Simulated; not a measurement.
No LXXVIII, configuration [Ne] 3s1 3p6 3d7 4s1 (not the ground configuration).

Calculated with a radial shooting solver on a logarithmic mesh with Libxc functionals: Dirac Kohn-Sham, B86b exchange with PBE correlation, spin-unpolarised, spherical densities, point nucleus; open shells fill j = l - 1/2 first.

Energy parts (hartree):
part                       energy
total                 -30080.0578
kinetic                41252.7992
electron-nucleus      -74521.8225
Hartree                 3534.3023
exchange-correlation    -345.3368

Orbitals (lengths in bohr, moments of r in powers of bohr; <r^-3> diverges for s and p1/2):
| orbital | occ. | eigenvalue (hartree) | <1/r> | <r^-3> |
|---|---|---|---|---|
| 1s1/2 | 2 | -5741.732 | 151.5 | - |
| 2s1/2 | 2 | -1294.406 | 39.41 | - |
| 2p1/2 | 2 | -1260.350 | 39.15 | - |
| 2p3/2 | 4 | -1019.148 | 25.84 | 52380 |
| 3s1/2 | 1 | -482.9603 | 14.60 | - |
| 3p1/2 | 2 | -468.9273 | 14.44 | - |
| 3p3/2 | 4 | -407.2852 | 10.86 | 14910 |
| 3d3/2 | 4 | -388.4279 | 10.71 | 2707 |
| 3d5/2 | 3 | -376.3497 | 10.08 | 1951 |
| 4s1/2 | 1 | -245.6911 | 7.170 | - |

The highest occupied level is 4s1/2 at -6685.6 eV. Summed over all electrons, <r^2> = 0.3178 bohr^2, which gives a Langevin (diamagnetic) susceptibility term of -0.252 x 10^-6 cm^3/mol. The density falls to 0.001 e/bohr^3 at r = 0.58 bohr.

Run on one thread of a shared host, so times are rough (Arm Neoverse N1): 0.11 s of CPU time, 0.11 s wall, 13 iterations on 2476 mesh points.
